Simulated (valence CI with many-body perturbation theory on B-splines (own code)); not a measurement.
# Run record, Md⁹⁴⁺

Calculated by configuration interaction combined with many-body perturbation theory (CI+MBPT): five valence electrons over a frozen Dirac-Fock core [He], a basis of 11 s, 11 p, 10 d, 8 f, 5 g, 2 h functions for each j, with the one-electron correlation potential Σ1 (screened to all orders), the two-electron term Σ2, the three-electron term Σ3, Breit, model QED; selected single and double excitations, second order for the rest, scaled by the run's own slope (own B-spline code, finite nucleus).

Command, and the settings that its task file holds:

```sh
python run_cv.py task.json out
```

```
atom Md  Z=101  mass_number=258  rms_radius_fm=5.8921
core [He]
valence 2s2 2p3
avg = 1
basis = M
breit = 1
cap = 32000
capref = 2000
cscale = 1
de = 0.0
dress = 0
eps = 2e-08
extrap = 1
h = 0.27
hh = 1
l2 = 3
lcore = 6
maxit = 60
n2 = 5
natural = 1
nlev = 150
nno = [5, 5, 5, 4, 2, 1]
nroot = 36
nsp = [6, 6, 5, 4, 3, 1]
pt2 = 1
qed = 1
rpa = 1
s1 = 1
s2 = 1
s3 = 1
screen = 1
tol = 2e-05
whole = 1
```

(1) Roughly how long does this run take on one core of Arm Neoverse V1, and how much memory?

Log. The first blocks belong to the next ion, which gives the ionisation energy. Fields: 2J, parity (1 odd), roots, reference size, generating configurations, candidates as configurations/state functions, variational space P, stored matrix elements, Davidson steps; e2 is the range of second-order energies in hartree. The first line gives the box (bohr), its intervals, the orbitals and the steps of their self-consistent field. Window is the range of levels sought, series limit the energy at which the first omitted orbital would enter, core excitation an estimate of the first excitation out of the core, left out the lowest levels not solved, and shifts from estimates the range by which levels moved from their first estimate, all in cm⁻¹.

```
rmax 1.6 intervals 54 orbitals 83 references ['2s2 2p3', '2s 2p4', '2p5'] scf 2 t 0.5
2J=0 par=0 roots 2 ref 28 generators 3 cand 5650/7803 P 2306/3200 nnz 1.4e+06 it 4
2J=0 par=0 roots 2 ref 28 generators 3 cand 3370/4631 P 3223/4611 nnz 2.7e+06 it 4
   second order: generators 4 cand 2453/3220 e2 -0.00001 -0.00000
reference levels 1264, estimated 772, window 239972320 1/cm; series limit 239972320, core excitation 965276383
2J=3 par=1 roots 36 ref 159 generators 25 cand 88100/662377 P 2052/7275 nnz 5.2e+06 it 5
2J=3 par=1 roots 36 ref 159 generators 27 cand 90355/688415 P 6982/31995 nnz 4.5e+07 it 8
   second order: generators 41 cand 107430/916329 e2 -0.04418 -0.00943
2J=5 par=1 roots 28 ref 151 generators 22 cand 94451/888609 P 1916/7254 nnz 6.3e+06 it 5
2J=5 par=1 roots 28 ref 151 generators 26 cand 102913/1013656 P 6458/32000 nnz 4.7e+07 it 7
   second order: generators 37 cand 112009/1201827 e2 -0.04007 -0.01591
2J=1 par=1 roots 26 ref 101 generators 23 cand 75997/352812 P 2682/7193 nnz 4.2e+06 it 7
2J=1 par=1 roots 26 ref 101 generators 26 cand 79310/374803 P 9502/31995 nnz 3.7e+07 it 7
   second order: generators 38 cand 87747/434165 e2 -0.02572 -0.00590
2J=5 par=0 roots 28 ref 157 generators 24 cand 93711/841485 P 2052/7266 nnz 5.9e+06 it 7
2J=5 par=0 roots 28 ref 157 generators 25 cand 94488/849877 P 6650/32000 nnz 4.9e+07 it 9
   second order: generators 38 cand 101470/1023755 e2 -0.03388 -0.01478
2J=1 par=0 roots 27 ref 102 generators 23 cand 71349/324567 P 2737/7198 nnz 4.2e+06 it 5
2J=1 par=0 roots 27 ref 102 generators 25 cand 76697/361556 P 9577/31995 nnz 3.9e+07 it 8
   second order: generators 38 cand 80851/385023 e2 -0.02214 -0.00495
2J=3 par=0 roots 35 ref 157 generators 24 cand 89388/669225 P 2008/7273 nnz 5.5e+06 it 6
2J=3 par=0 roots 35 ref 157 generators 26 cand 91582/690764 P 6752/31985 nnz 4.7e+07 it 8
   second order: generators 38 cand 98176/797870 e2 -0.04523 -0.01417
2J=7 par=1 roots 16 ref 113 generators 16 cand 80473/881065 P 1961/7206 nnz 5.5e+06 it 5
2J=7 par=1 roots 16 ref 113 generators 18 cand 82918/925198 P 6328/31999 nnz 4.5e+07 it 5
   second order: generators 26 cand 91791/1141978 e2 -0.02506 -0.01085
2J=7 par=0 roots 13 ref 110 generators 14 cand 70164/729814 P 1964/7202 nnz 5.1e+06 it 5
2J=7 par=0 roots 13 ref 110 generators 14 cand 69532/727759 P 6090/31992 nnz 5e+07 it 8
   second order: generators 22 cand 77796/932053 e2 -0.02241 -0.01126
2J=9 par=0 roots 6 ref 67 generators 7 cand 41324/415394 P 1803/6400 nnz 3.7e+06 it 4
2J=9 par=0 roots 6 ref 67 generators 7 cand 40629/413330 P 5832/31985 nnz 5.2e+07 it 5
   second order: generators 13 cand 55119/715097 e2 -0.01079 -0.00394
2J=9 par=1 roots 6 ref 65 generators 6 cand 39427/456603 P 1661/6399 nnz 3.8e+06 it 4
2J=9 par=1 roots 6 ref 65 generators 7 cand 44579/535391 P 5240/31988 nnz 5.5e+07 it 5
   second order: generators 10 cand 48231/631731 e2 -0.01206 -0.00427
2J=11 par=1 roots 3 ref 33 generators 3 cand 23390/244827 P 1662/6398 nnz 3.2e+06 it 5
2J=11 par=1 roots 3 ref 33 generators 3 cand 22453/240955 P 4847/31999 nnz 7e+07 it 5
   second order: generators 5 cand 25876/317451 e2 -0.00333 -0.00092
2J=11 par=0 roots 1 ref 27 generators 1 cand 9316/108271 P 1331/6397 nnz 4.8e+06 it 5
2J=11 par=0 roots 1 ref 27 generators 2 cand 12772/144554 P 3727/28591 nnz 1.2e+08 it 5
   second order: generators 2 cand 10376/122360 e2 -0.00011 -0.00011
left out: unestimated 253049356, estimated 252799930, shifts from estimates -36935 to 105
operators 0.2
```

The Davidson iterations converged.

No measured spectrum was set against this ion. As an estimate, large intervals hold to a few tenths of a per cent, small ones and those within an open d or f shell to about a per cent. Among the levels kept, up to 7700 cm⁻¹ of a level comes from second order outside the variational space, and about a tenth of that is noise between levels of different J, which matters for small intervals.

```
Valence energy                            : -7152.719 hartree
Ionisation energy                         : 32500 eV (NIST: 32500 ± 400 eV (theoretical))
Reference configurations for the orbitals : 2s2 2p3, 2s 2p4, 2p5
Radial orbitals                           : 83
Box radius                                : 1.572 bohr
Largest variational space                 : 32000
Lowest levels                             : (2s^2 2p1/2^2 2p3/2) J=3/2 0, (2s^2 2p1/2 2p3/2^2) J=3/2 6340, (2s^2 2p1/2 2p3/2^2) J=5/2 6358, (2s^2 2p1/2 2p3/2^2) J=1/2 6451, (2s 2p1/2^2 2p3/2^2) J=5/2 6921, (2s 2p1/2^2 2p3/2^2) J=1/2 7091, (2s 2p1/2^2 2p3/2^2) J=3/2 7093, (2s^2 2p3/2^3) J=3/2 12823, (2s 2p1/2 2p3/2^3) J=3/2 [a] 13318, (2s 2p1/2 2p3/2^3) J=5/2 13359, (2s 2p1/2 2p3/2^3) J=1/2 13482, (2s 2p1/2 2p3/2^3) J=3/2 [b] 13482, (2p1/2^2 2p3/2^3) J=3/2 14124, (2s^2 2p1/2^2 3s) J=1/2 16002 eV
```

Levels are named by their leading jj configuration (3d3/2^4 stands for four electrons in 3d with j = 3/2), which in mixed levels can hold well under half, so a name can repeat and another be missing. Letters in brackets count levels of one name in rising energy.

## Answers

(1) 120 s on 1 thread of Arm Neoverse V1 (shared host), peak memory 1.1 GiB.
